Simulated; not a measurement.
Two members of one family (Series GaMe2X), computed with an electronic-structure code in the gas phase. The two geometries come from different levels. Binding counts from free atoms in the multiplicity of their measured ground term, without zero-point energy. A dash marks a value that wasn't run or was left out as unsound. The structures are stationary points that may keep the symmetry of their start.

First: GaMe2Br (singlet, charge 0, r2SCAN-D4/def2-SVP geometry).

Cartesian coordinates in Å:
```
Ga 0.366 -0.293 0.272
C 1.078 1.274 -0.656
H 0.647 2.192 -0.224
H 0.793 1.250 -1.721
H 2.173 1.327 -0.579
C -1.472 -0.956 0.366
H -1.797 -1.292 -0.633
H -2.156 -0.150 0.678
H -1.563 -1.798 1.066
Br 1.932 -1.554 1.430
```

| level | HOMO (eV) | LUMO (eV) | gap (eV) | vertical IE (eV) | vertical triplet (eV) | binding per atom (eV) |
| --- | --- | --- | --- | --- | --- | --- |
| PBE-D4/def2-SVP | -6.20 | -1.65 | 4.55 | – | – | 3.60 |
| r2SCAN-D4/def2-TZVP | -6.67 | -1.52 | 5.15 | 9.39 | 4.74 | 3.57 |
| PBE0-D4/def2-SVP | -7.49 | -0.90 | 6.59 | – | – | 3.58 |
| PBE0-D4/def2-TZVP | -7.60 | -0.98 | 6.63 | 9.57 | 5.01 | 3.56 |
| PBE0-D4/def2-TZVPD | -7.62 | -0.99 | 6.63 | – | – | 3.56 |

Second: GaMe2Cl (singlet, charge 0, PBE-D4/def2-SVP geometry).

```xyz
10

Ga   -0.2871    0.1021   -0.4422
C     0.6295   -1.6422   -0.4456
H     0.1725   -2.3032    0.3205
H     1.7005   -1.5187   -0.1862
H     0.5440   -2.1283   -1.4349
C    -0.3329    1.5308    0.9129
H     0.6526    2.0424    0.9415
H    -0.5229    1.1115    1.9218
H    -1.1120    2.2773    0.6690
Cl   -1.4442    0.5283   -2.2567
```

Task: Estimate how these quantities change from the first to the second (second minus first).

Result: 
| level | Δ HOMO (eV) | Δ LUMO (eV) | Δ gap (eV) | Δ vertical IE (eV) | Δ vertical triplet (eV) | Δ binding per atom (eV) |
| --- | --- | --- | --- | --- | --- | --- |
| PBE-D4/def2-SVP | -0.18 | 0.08 | 0.26 | – | – | 0.05 |
| r2SCAN-D4/def2-TZVP | -0.19 | 0.06 | 0.25 | 0.20 | 0.14 | 0.04 |
| PBE0-D4/def2-SVP | -0.23 | 0.09 | 0.32 | – | – | 0.05 |
| PBE0-D4/def2-TZVP | -0.23 | 0.07 | 0.29 | 0.22 | 0.15 | 0.04 |
| PBE0-D4/def2-TZVPD | -0.24 | 0.05 | 0.29 | – | – | 0.04 |

Wall-clock times with 10 atoms in the input: PBE-D4/def2-SVP single point (2 runs), 0.85 s each; PBE0-D4/def2-SVP single point (2 runs), 1.2 to 1.4 s each; PBE0-D4/def2-TZVP single point (6 runs), 2.3 to 6 s each; r2SCAN-D4/def2-TZVP single point (6 runs), 3.2 to 8 s each; r2SCAN-D4/def2-SVP relaxation, 8.5 s; PBE-D4/def2-SVP relaxation, 12 s; PBE0-D4/def2-TZVPD single point (4 runs), 3.4 to 28 s each. They ran on 4 threads of Arm Neoverse V2. Launch command: `dft run in.yaml --threads 4 --pin off --events-out ev --progress --plain --max-ram 3916MiB`. The times give a sense of scale, and aren't a controlled comparison. The hosts were shared, so the times are rough. The program was a development build.
